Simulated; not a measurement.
Input (PBE-QIDH/def2-TZVPD):

Input:
```yaml
crystal:
  periodic: [false, false, false]
  atoms:
    - {symbol: Ga, position_ang: [-0.03948009, -0.00409628, 0.01789663]}
    - {symbol: H, position_ang: [1.06030992, -0.38010390, 1.15746597]}
    - {symbol: H, position_ang: [0.12278560, 1.53990398, -0.47125681]}
    - {symbol: H, position_ang: [0.04078718, -1.03281531, -1.24100463]}
basis:
  gaussian:
    orbitals: def2-TZVPD
hamiltonian:
  xc: {name: PBE-QIDH}
total_charge: -1
magnetization: {spin_polarized: true, initial_magnetization: 1}
correlation: {electrons: outside_noble_gas}
```

End of the output:

```
integrals: 0.04 GiB planned
576 factors; integrals over basis functions are off by at most 1.3e-3 eV
mean field: 0.30 GiB planned
mean field evaluation 1: about -52406.6944 eV, gradient 1.2e1 eV
mean field evaluation 2: about -52406.7003 eV, gradient 1.2e1 eV
mean field evaluation 4: about -52407.3208 eV, gradient 1.0e0 eV
mean field evaluation 8: about -52407.3434 eV, gradient 4.3e-2 eV
mean field evaluation 16: about -52407.3435 eV, gradient 5.4e-5 eV
mean field -52407.34347178 eV, -1925.9343496146 hartree, gradient 4.3e-6 eV, S^2 0.753033; 0 other end points of the search recorded, 0 dependent functions left out
14 core orbitals not correlated
reference -52407.34348814 eV, -1925.9343502158 hartree; 4, 3 occupied and 63, 64 virtual orbitals, 576 factors
second order -3.05034214 eV of doubles, -0.00000000 eV of singles
Total energy: -52408.36026885 eV, -1925.9717162178 hartree
```
